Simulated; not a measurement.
Problem. Ionisation ladder of lawrencium, from Lr88+ to Lr102+. Each ion is in the ground configuration listed by NIST, and IE = E(next ion) - E(this ion), with E = 0 for the bare nucleus. Calculated with a radial shooting solver on a logarithmic mesh with Libxc functionals: scalar-relativistic Kohn-Sham, PBEsol, spin-polarised, spherical densities, finite nucleus; open shells are filled with parallel spins first (spin-orbit coupling, left out, can overturn this in heavy ions); Fermi nuclear charge, rms radius 5.95 fm (estimated from 0.836 A^(1/3) + 0.57 fm).

species  configuration  IE, Delta-SCF (eV)  -e(HOMO) (eV)     HOMO
Lr88+     [Ne] 3s2 3p3             13767.9        13683.6    3p up
Lr89+     [Ne] 3s2 3p2             13954.3        13870.5    3p up
Lr90+     [Ne] 3s2 3p1             14137.2        14055.0    3p up
Lr91+         [Ne] 3s2                   ?        16020.2       3s
Lr92+         [Ne] 3s1             16311.9        16230.5    3s up
Lr93+             [Ne]               34041          33814       2p
Lr94+     [He] 2s2 2p5                   ?          34312  2p down
Lr95+     [He] 2s2 2p4               35024          34804  2p down
Lr96+     [He] 2s2 2p3                   ?          35443    2p up
Lr97+     [He] 2s2 2p2               36189          35953    2p up
Lr98+     [He] 2s2 2p1               36687          36456    2p up
Lr99+         [He] 2s2               43310          43111       2s
Lr100+        [He] 2s1                   ?          43649    2s up
Lr101+            [He]              170959         170118       1s
Lr102+             1s1              173285         172437    1s up

Estimate the withheld Delta-SCF values.

Solution. Lr91+: 16100.3 eV (NIST 16000); Lr94+: 34538 eV (NIST 32900); Lr96+: 35681 eV (NIST 33900); Lr100+: 43855 eV (NIST 43759).

Run times: 15 timed runs behind this needed 0.03 to 0.12 s of wall time each (median 0.08 s), on one thread (processor not recorded).
